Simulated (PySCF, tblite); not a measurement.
Isomers of C4H12N2O2Si2, one GFN2-xTB conformer each. Single-point energies are computed at PBE0/pcSseg-1 (PySCF, gas phase, no added dispersion term), electronic only.

```
                         SMILES  GFN2-xTB relative energy (kcal/mol)
CO[C@@H](CC#N)[Si@@H](N)O[SiH3]                                  0.0
  C=C(C(N)=O)[Si@@H](O)[SiH2]NC                                 32.4
    C=NC[SiH2][Si@@H](O)NC(C)=O                                 16.2
```

Conformers: `[CH3:1][O:2][C@@H:3]([CH2:4][C:5]#[N:6])[Si@@H:7]([NH2:8])[O:9][SiH3:10]` with C1–O2–C3–C4 76°, O2–C3–C4–C5 -81°, O2–C3–Si7–N8 67°, C3–Si7–N8–H -49° and 174°, C3–Si7–O9–Si10 -66°; `[CH2:1]=[C:2]([C:3]([NH2:4])=[O:5])[Si@@H:6]([OH:7])[SiH2:8][NH:9][CH3:10]` with C1–C2–C3–N4 32°, C2–C3–N4–H 179° and -1°, C1–C2–Si6–O7 105°, C2–Si6–O7–H 60°, C2–Si6–Si8–N9 -82°; `[CH2:1]=[N:2][CH2:3][SiH2:4][Si@@H:5]([OH:6])[NH:7][C:8]([CH3:9])=[O:10]` with C1–N2–C3–Si4 -108°, N2–C3–Si4–Si5 -52°, C3–Si4–Si5–O6 48°, Si4–Si5–O6–H -31°, Si4–Si5–N7–C8 15°.

Task: What does PBE0/pcSseg-1 give for the same structures?

Result: 
| SMILES | PBE0/pcSseg-1 E (Eh) | PBE0/pcSseg-1 (kcal/mol) | GFN2-xTB (kcal/mol) | point group |
| --- | --- | --- | --- | --- |
| C=NC[SiH2][Si@@H](O)NC(C)=O | -997.86742 | 0.0 | 16.2 | C1 |
| CO[C@@H](CC#N)[Si@@H](N)O[SiH3] | -997.86538 | 1.3 | 0.0 | C1 |
| C=C(C(N)=O)[Si@@H](O)[SiH2]NC | -997.85872 | 5.5 | 32.4 | C1 |

GFN2-xTB puts CO[C@@H](CC#N)[Si@@H](N)O[SiH3] lowest instead; measured from each level's own lowest isomer, the values differ by up to 26.9 kcal/mol (C=C(C(N)=O)[Si@@H](O)[SiH2]NC: 32.4 against 5.5). As drawn, the lowest has a C=N bond, which the highest lacks; the highest has a C=C bond outside aromatic rings, which the lowest lacks. Neighbours under 2.5 kcal/mol apart (C=NC[SiH2][Si@@H](O)NC(C)=O and CO[C@@H](CC#N)[Si@@H](N)O[SiH3]) can change places with a better method, another conformer or zero-point energy.

Task: Which frontier levels, dipoles and rotational constants go with these structures?

Result: 
| SMILES | HOMO (eV, PBE0/pcSseg-1) | LUMO (eV) | dipole (D) | A, B, C (MHz) |
| --- | --- | --- | --- | --- |
| C=NC[SiH2][Si@@H](O)NC(C)=O | -6.97 | -0.44 | 1.60 | 1761, 579.4, 503.7 |
| CO[C@@H](CC#N)[Si@@H](N)O[SiH3] | -7.51 | 0.09 | 3.81 | 1273, 600.3, 441.2 |
| C=C(C(N)=O)[Si@@H](O)[SiH2]NC | -6.32 | -1.47 | 4.83 | 1273, 690.7, 560.1 |

Task: What happens when harmonic zero-point energies from GFN2-xTB frequencies are added?

Result: 
| SMILES | ZPE (kcal/mol) | electronic (kcal/mol) | with ZPE (kcal/mol) |
| --- | --- | --- | --- |
| C=NC[SiH2][Si@@H](O)NC(C)=O | 99.9 | 0.0 | 0.2 |
| CO[C@@H](CC#N)[Si@@H](N)O[SiH3] | 98.4 | 1.3 | 0.0 |
| C=C(C(N)=O)[Si@@H](O)[SiH2]NC | 99.8 | 5.5 | 5.5 |

The zero-point energies span 1.5 kcal/mol. CO[C@@H](CC#N)[Si@@H](N)O[SiH3] becomes the lowest.

Wall times with 22 atoms in the input: PBE0/pcSseg-1 NMR shielding in PySCF (3 runs), 72 s to 2.1 min each. They ran on one thread of Arm Neoverse N1 or Arm Neoverse V1. Each time covers all that its run computed. The hosts were shared with other jobs.
